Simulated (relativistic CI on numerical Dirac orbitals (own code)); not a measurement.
Line list: Electric-dipole lines, Ra83+

Computed by Dirac-Coulomb-Breit CI, orbitals from a KLI potential per configuration, a model potential for QED, unscaled Slater integrals (own radial code, finite nucleus).

Configuration list (outside the closed core 1s2): 2s2.2p, 2s.2p2, 2p3, 2s2.3s, 2p2.3s, 2s2.3p, 2p2.3p, 2s2.3d, 2p2.3d, 2s.2p.3s, 2s.2p.3p, 2s.2p.3d, 2s2.4s, 2s2.4p, 2s2.4d, 2s2.4f. Levels of other configurations are missing.

```tsv
λ vac (Å)	Lower	Upper	A (s⁻¹)	gf	Branching (%)
0.6536	2s2.2p 2P°_3/2 [3]	2s2.4d 2D_5/2 [108]	1.09e+15	4.20e-01	75.2
0.7163	2s.2p2 4P_3/2 [4]	2s.2p.3d 4P°_1/2 [67]	3.23e+15	4.97e-01	89.6
0.7167	2s.2p2 4P_3/2 [4]	2s.2p.3d 4D°_3/2 [65]	2.60e+15	8.02e-01	64.8
0.7170	2s2.2p 2P°_1/2 [1]	2s2.3d 2D_3/2 [27]	3.34e+15	1.03e+00	85.5
0.7170	2s.2p2 4P_3/2 [4]	2s.2p.3d 4D°_5/2 [64]	1.55e+15	7.17e-01	42.0
0.7178	2s.2p2 2D_3/2 [7]	2s.2p.3d 2F°_5/2 [72]	3.28e+15	1.52e+00	91.4
0.7180	2s.2p2 2P_1/2 [6]	2s.2p.3d 2D°_3/2 [71]	1.84e+15	5.70e-01	47.3
0.7184	2s.2p2 2D_5/2 [5]	2s.2p.3d 2F°_7/2 [66]	3.37e+15	2.09e+00	96.4
0.7185	2p3 4S°_3/2 [12]	2p2.3d 2D_3/2 [122]	2.59e+15	8.03e-01	73.3
0.7188	2s.2p2 2D_5/2 [5]	2s.2p.3d 4D°_5/2 [64]	1.75e+15	8.12e-01	47.3
0.7189	2p3 2P°_1/2 [14]	2p2.3d 2D_3/2 [126]	3.23e+15	1.00e+00	91.0
0.7195	2p3 2D°_5/2 [13]	2p2.3d 2F_7/2 [121]	3.32e+15	2.06e+00	95.9
0.7202	2s.2p2 4P_1/2 [2]	2s.2p.3d 4D°_1/2 [36]	4.24e+15	6.59e-01	88.8
0.7204	2s.2p2 4P_1/2 [2]	2s.2p.3d 2P°_3/2 [35]	3.99e+15	1.24e+00	87.2
0.7214	2p3 2P°_3/2 [8]	2p2.3d 2P_1/2 [95]	4.23e+15	6.60e-01	88.7
0.7220	2p3 2P°_3/2 [8]	2p2.3d 2D_3/2 [94]	3.75e+15	1.17e+00	82.2
0.7222	2p3 2P°_3/2 [8]	2p2.3d 2D_5/2 [93]	4.24e+15	1.99e+00	93.5
0.7503	2s2.2p 2P°_3/2 [3]	2s.2p.3p 2D_5/2 [47]	1.06e+15	5.37e-01	98.8
0.7507	2s2.2p 2P°_1/2 [1]	2s.2p.3p 4D_3/2 [22]	1.14e+15	3.86e-01	99.2
0.8650	2s.2p2 4P_5/2 [9]	2s.2p.3d 2F°_7/2 [85]	8.01e+14	7.19e-01	85.2
0.8703	2s2.2p 2P°_3/2 [3]	2s2.3d 2D_5/2 [33]	2.92e+15	1.99e+00	99.8
0.8710	2s.2p2 4P_5/2 [9]	2s.2p.3d 4D°_7/2 [76]	4.25e+15	3.87e+00	99.4
0.8713	2s.2p2 4P_5/2 [9]	2s.2p.3d 2D°_5/2 [75]	2.44e+15	1.66e+00	83.6
0.8714	2p3 2P°_3/2 [15]	2p2.3d 2D_5/2 [132]	2.41e+15	1.64e+00	93.9
0.8717	2s.2p2 4P_3/2 [4]	2s.2p.3d 4P°_5/2 [37]	2.92e+15	2.00e+00	88.3
0.8722	2s.2p2 2S_1/2 [10]	2s.2p.3d 2P°_3/2 [90]	2.21e+15	1.01e+00	66.6
0.8723	2s.2p2 2P_3/2 [11]	2s.2p.3d 2D°_5/2 [89]	4.34e+15	2.97e+00	95.8
0.8723	2s.2p2 2D_5/2 [5]	2s.2p.3d 2F°_7/2 [38]	3.26e+15	2.98e+00	100.0
0.8743	2p3 4S°_3/2 [12]	2p2.3d 2D_5/2 [100]	3.42e+15	2.35e+00	69.5
0.8746	2p3 2P°_3/2 [15]	2p2.3d 2P_3/2 [131]	4.76e+15	2.18e+00	96.6
0.8747	2p3 2P°_3/2 [15]	2p2.3d 2D_5/2 [130]	4.07e+15	2.80e+00	96.3
0.8751	2p3 2D°_5/2 [13]	2p2.3d 2F_7/2 [101]	5.20e+15	4.77e+00	98.3
0.8755	2p3 4S°_3/2 [12]	2p2.3d 2F_5/2 [99]	1.74e+15	1.20e+00	58.3
0.8756	2p3 4S°_3/2 [12]	2p2.3d 2P_3/2 [98]	2.14e+15	9.84e-01	85.3
0.8756	2p3 2D°_5/2 [13]	2p2.3d 2D_5/2 [100]	1.41e+15	9.70e-01	28.6
0.8775	2s.2p2 2P_1/2 [6]	2s.2p.3d 2P°_3/2 [39]	2.34e+15	1.08e+00	74.4
0.8775	2s.2p2 2D_3/2 [7]	2s.2p.3d 2F°_5/2 [40]	2.55e+15	1.77e+00	77.8
0.8775	2p3 2P°_3/2 [8]	2p2.3d 2D_5/2 [43]	3.22e+15	2.23e+00	98.9
0.8791	2p3 2P°_1/2 [14]	2p2.3d 2D_3/2 [102]	3.15e+15	1.46e+00	86.7
2.4591	2s2.3p 2P°_3/2 [26]	2s2.4d 2D_5/2 [108]	3.44e+14	1.87e+00	23.7
2.4858	2s2.3d 2D_3/2 [27]	2s2.4f 2F°_5/2 [109]	6.84e+14	3.80e+00	89.5
2.5902	2s2.3d 2D_5/2 [33]	2s2.4f 2F°_7/2 [110]	6.12e+14	4.93e+00	84.1
3.3215	2s.2p2 2D_5/2 [5]	2p3 2D°_5/2 [13]	5.17e+13	5.13e-01	48.7
3.3322	2s2.2p 2P°_3/2 [3]	2s.2p2 2P_3/2 [11]	1.11e+14	7.40e-01	99.0
3.3486	2s2.2p 2P°_1/2 [1]	2s.2p2 2D_3/2 [7]	7.15e+13	4.80e-01	99.9
```

Terms are leading LS components. Brackets give the number of a level in order of energy, since labels repeat. The list gives strong lines, with weight on those to low levels, without lines whose two gauges differ by over a factor of 2.5. Levels whose partners in the same complex of configurations lie outside the list can be far off, and so can their lines. Rates are taken at the computed energies, electric ones in the length gauge.

At this charge energies of transitions that change n are usually good to better than 1 %, and those within a shell (Δn = 0) to a few per cent.

Task: From the table, what is the radiative lifetime of 2s2.4d 2D_5/2?

Result: The listed rates from this level add up to about 1.44e+15 s⁻¹, 99 % of its decay; with all channels τ = 6.88e-16 s.

LS names give the leading component of a level, which can be under half, so a name can repeat, a term be missing and a line seem to break the LS rules.

Time and hardware: the run behind this took 0.39 s of wall time on one thread (processor not recorded).
